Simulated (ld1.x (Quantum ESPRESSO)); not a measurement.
The numbers below are computed, except where a source is named.
## Hardness and transferability of assorted potentials

Generated with ld1.x 7.5 (TM, RRKJ, ultrasoft, PAW), atompaw 4.2 or ONCVPSP 4.0.1. The cutoff is in Ry: for ld1.x and atompaw files where the sum of valence levels is converged to 10 mRy in a Bessel basis, for ONCV files where the hardest occupied wave has 1 mHa per electron of residual kinetic energy. The error is the largest all-electron minus pseudo excitation energy over each file’s own test configurations (ionisations up to +4, promotions, holes and added fractions of an electron), all of which were solved. The labels leave out finer settings (local radius, basis sizes, second energies), which also bear on the numbers. Spin-polarised tests are not counted. The rows are a selection from randomly drawn settings: files with unsolved tests, undetermined cutoffs or missed reference levels are left out.

A true bound ghost makes a file unfit for plane-wave use even where its test errors are small: the radial tests pick states by their node count and pass the ghost by.

```csv
element,potential,cutoff (Ry),largest error (meV),bound ghosts
O,"PAW, PW91, scalar-relativistic, rc 0.95/1.20/1.20 (spd), local smoothed, core correction yes, reference 2s2 2p2",50,-9.6,none
Al,"PAW, PBEsol, scalar-relativistic, rc 1.75/1.85 (sp), local smoothed, core correction yes, reference 3s2 3p1",10,-20,none
Co,"RRKJ, PBEsol, scalar-relativistic, rc 2.25/3.00/1.75 (spd), local s, core correction yes, reference 3d7 4s2 4p0",60,-343,none
Cu,"ultrasoft, PBEsol, scalar-relativistic, rc 1.95/1.70/1.55 (spd), local smoothed, core correction yes, reference 3p6 3d10 4s1 4p0",45,+41,none
Br,"TM, LDA (PZ), scalar-relativistic, rc 1.40/1.40 (sp), local smoothed, core correction no, reference 4s2 4p5",50,+122,none
Ag,"TM semilocal, BP86, scalar-relativistic, rc 1.80/3.55/1.85/3.90 (spdf), local d, core correction yes, reference 4d10 5s1 5p0",60,-315,none
```

**Question.** Fill in the row for Po: TM, PBE, scalar-relativistic, rc 1.75/2.10/2.25 (spd), local s, core correction yes, reference 6s2 6p3.

**Answer.** cutoff 30 Ry, largest error -113 meV, bound ghosts: d.

**Question.** Fill in the row for Ag: TM semilocal, LDA (PZ), scalar-relativistic, rc 2.45/3.90/1.24 (spd), local s, core correction yes, reference 4d10 5s0.75 5p0.25.

**Answer.** cutoff 80 Ry, largest error -838 meV, bound ghosts: none.

**Question.** Fill in the row for S: TM, LDA (PZ), non-relativistic, rc 1.50/1.60 (sp), local smoothed, core correction yes, reference 3s2 3p4.

**Answer.** cutoff 35 Ry, largest error +350 meV, bound ghosts: none.

Time and hardware: 9 timed runs behind this needed 0.91 to 4.3 s of wall time each (median 1.6 s), on one thread (processor not recorded).
